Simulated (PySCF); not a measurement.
Shapes and spin states of MdH2

These are results of PBE0/[Md Stuttgart RSC 1997 with ECP60, H def2-TZVP], scalar-relativistic core potentials, density fitting, no spin–orbit coupling, PySCF, not measurements.

Relaxations began from a few typed shapes and spin states; open shells are unrestricted. The search is not exhaustive: other isomers or separated fragments can lie lower, and high-lying points may rest on an excited occupation.

(1) Order these stationary points by electronic energy, lowest first, in kJ/mol from the lowest minimum.
A. doublet C2v: Md–H 2.022 Å (×2); H–Md–H 109.0°
B. quartet D∞h: Md–H 2.005 Å (×2); H–Md–H 180.0°
C. quartet C2v: H–H 0.922 Å, Md–H 2.162 Å (×2); H–H–Md 77.7° (×2), H–Md–H 24.6°
D. quartet D∞h: Md–H 2.011 Å (×2); H–Md–H 180.0°

(2) Which of them are minima?

Results:

(1) A (0.0), C (122.0), B (165.5), D (174.6).

(2) By energy in kJ/mol, 0.0: minimum; 122.0: minimum; 165.5: minimum; 174.6: minimum.

Starts that fell apart ended at -99 kJ/mol on the same scale (coarser grid).

Formally Md is in oxidation state +2, with 13 electrons left for the f, d and s shells; the Mulliken f population is 12.98 and the spin on Md 1.00.

For the lowest minimum: other spin states or occupations of the open shell can lie lower. The pruned grid is coarse for the open f shell: energies are uncertain by about 2 kJ/mol and soft modes are noisy. Spin–orbit coupling, left out here, can matter for elements this heavy.

The electron or spin density has lower symmetry than the nuclear frame for the quartet D∞h at 174.6 kJ/mol.

Time and hardware: 5 timed runs behind this (inputs of 3 atoms) took 21 to 37 s of wall time each (median 31 s), on 4 threads (processor not recorded).
